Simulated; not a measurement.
Mg2+, 10 electrons, occupied as [Ne] (the NIST ground configuration).

Calculated with a radial shooting solver on a logarithmic mesh with Libxc functionals: scalar-relativistic Kohn-Sham, PBE, spin-unpolarised, spherical densities, finite nucleus; Fermi nuclear charge, rms radius 3.057 fm.

Energy parts (eV):
| part | energy |
|---|---|
| total | -5426.904 |
| kinetic | 5433.880 |
| electron-nucleus | -12818.721 |
| Hartree | 2392.041 |
| exchange-correlation | -434.104 |

Orbitals (lengths in bohr, moments of r in powers of bohr):
orbital  occ.  eigenvalue (eV)     <r^4>
1s          2        -1280.209  0.001374
2s          2         -99.9683    0.6422
2p          6         -66.7054    0.8346

The highest occupied level is 2p at -66.705 eV. The density falls to 0.001 e/bohr^3 at r = 2.21 bohr. For comparison, the ionisation energy in NIST's Atomic Spectra Database is 80.144 eV (measured). In exact Kohn-Sham theory the highest level is minus the ionisation energy, but local and semilocal functionals leave it too shallow, through self-interaction and a potential that decays too fast; potentials with the right tail come closer. The electron density at the nucleus is 1160 e/bohr^3 (large components only). Summed over all electrons, <r^2> = 4.797 bohr^2, which gives a Langevin (diamagnetic) susceptibility term of -3.8 x 10^-6 cm^3/mol.

Timing: the run behind this took 0.06 s of wall time on one thread (processor not recorded).
